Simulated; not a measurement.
Species: Os. Configuration: [Xe] 4f14 5d5 6s2 6p1 (not the ground configuration).

All-electron calculation, Dirac Kohn-Sham, LDA (Slater exchange, Perdew-Wang correlation), spin-unpolarised, spherical densities, finite nucleus; open shells fill j = l - 1/2 first; Fermi nuclear charge, rms radius 5.4126 fm. Program: a radial shooting solver on a logarithmic mesh with Libxc functionals.

Energy parts (eV):
total: -469903.22
kinetic: 532980.88
electron-nucleus: -1177141.67
Hartree: 183255.76
exchange-correlation: -8998.20

Orbitals (lengths in bohr, moments of r in powers of bohr; r(max) is where P^2 peaks):
orbital  occ.  eigenvalue (eV)   r(max)
1s1/2       2        -73678.11  0.01104
2s1/2       2        -12827.78  0.06365
2p1/2       2        -12288.88  0.04711
2p3/2       4        -10759.42  0.05416
3s1/2       2        -2987.362   0.1792
3p1/2       2        -2744.978   0.1675
3p3/2       4        -2411.534   0.1819
3d3/2       4        -2002.785   0.1420
3d5/2       6        -1930.487   0.1460
4s1/2       2        -632.5566   0.4054
4p1/2       2        -530.7358   0.4043
4p3/2       4        -452.1671   0.4346
4d3/2       4        -284.4513   0.4295
4d5/2       6        -269.8959   0.4390
5s1/2       2         -95.1651   0.9135
5p1/2       2         -63.5430   0.9722
4f5/2       6         -57.3651   0.4025
4f7/2       8         -54.5549   0.4073
5p3/2       4         -51.0875    1.054
5d3/2       4          -9.9422    1.319
5d5/2       1          -8.8002    1.361
6s1/2       2          -7.9546    2.397
6p1/2       1          -2.9000    3.024
6p3/2       0          -2.1388    3.403
7s1/2       0          -0.3033    7.853

The highest occupied level is 6p1/2 at -2.900 eV. Summed over all electrons, <r^2> = 74.68 bohr^2, which gives a Langevin (diamagnetic) susceptibility term of -59.1 x 10^-6 cm^3/mol. The electron density at the nucleus is 1.668e+06 e/bohr^3. The density falls to 0.001 e/bohr^3 at r = 4.84 bohr.

Cost: the calculation behind this needed 0.18 s (wall time) on one thread (processor not recorded).
